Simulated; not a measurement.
Results of a calculation; reference values are marked as such.
All-electron atom: Rf2+ in [Rn] 5f13 7s1 7p2 (not the ground configuration). Level of theory: Dirac Kohn-Sham, BLYP, spin-unpolarised, spherical densities, finite nucleus; open shells fill j = l - 1/2 first; Fermi nuclear charge, rms radius 5.95 fm (estimated from 0.836 A^(1/3) + 0.57 fm) (a radial shooting solver on a logarithmic mesh with Libxc functionals). Some entries of the table are withheld. Estimate them.

| orbital | occ. | eigenvalue (hartree) | <r^2> (bohr^2) | <1/r> (bohr^-1) |
|---|---|---|---|---|
| 1s1/2 | 2 | -5775.580 | 0.0001814 | 155.8 |
| 2s1/2 | 2 | (1) | 0.002613 | 40.68 |
| 2p1/2 | 2 | -1100.603 | 0.001735 | 40.87 |
| 2p3/2 | 4 | -836.2639 | 0.002887 | 26.31 |
| 3s1/2 | 2 | (2) | (3) | 14.53 |
| 3p1/2 | 2 | -281.9822 | 0.01506 | 14.49 |
| 3p3/2 | 4 | -219.1647 | 0.02105 | 10.61 |
| 3d3/2 | 4 | -194.2859 | 0.01554 | 10.51 |
| 3d5/2 | 6 | -182.6167 | 0.01710 | 9.848 |
| 4s1/2 | 2 | -81.91713 | 0.07727 | 6.223 |
| 4p1/2 | 2 | -74.39555 | 0.07571 | 6.126 |
| 4p3/2 | 4 | -57.04447 | 0.1007 | 4.802 |
| 4d3/2 | 4 | -45.22985 | 0.09711 | 4.632 |
| 4d5/2 | 6 | -42.22786 | 0.1045 | 4.396 |
| 4f5/2 | 6 | (4) | 0.09256 | 4.168 |
| 4f7/2 | 8 | (5) | 0.09592 | 4.080 |
| 5s1/2 | 2 | -20.21208 | 0.3093 | 2.847 |
| 5p1/2 | 2 | -17.01149 | 0.3262 | 2.739 |
| 5p3/2 | 4 | -12.34963 | 0.4339 | 2.226 |
| 5d3/2 | 4 | -7.67088 | 0.5119 | 2.011 |
| 5d5/2 | 6 | -6.98781 | 0.5543 | 1.914 |
| 6s1/2 | 2 | -3.80838 | 1.423 | 1.208 |
| 6p1/2 | 2 | -2.78797 | 1.704 | 1.093 |
| 6p3/2 | 4 | -1.97878 | 2.439 | 0.8785 |
| 5f5/2 | 6 | -1.72367 | 0.9679 | 1.457 |
| 5f7/2 | 7 | -1.60894 | 1.024 | 1.416 |
| 7s1/2 | 1 | -0.84765 | 8.055 | 0.4739 |
| 7p1/2 | 2 | -0.62038 | 10.93 | 0.4043 |
| 7p3/2 | 0 | -0.50657 | 14.88 | 0.3431 |

Answer. 
(1) 2s1/2 eigenvalue (hartree): -1133.979
(2) 3s1/2 eigenvalue (hartree): -297.8290
(3) 3s1/2 <r^2> (bohr^2): 0.01705
(4) 4f5/2 eigenvalue (hartree): -26.66306
(5) 4f7/2 eigenvalue (hartree): -25.80996

The calculation behind this needed 0.22 s (wall time) on one thread (processor not recorded).
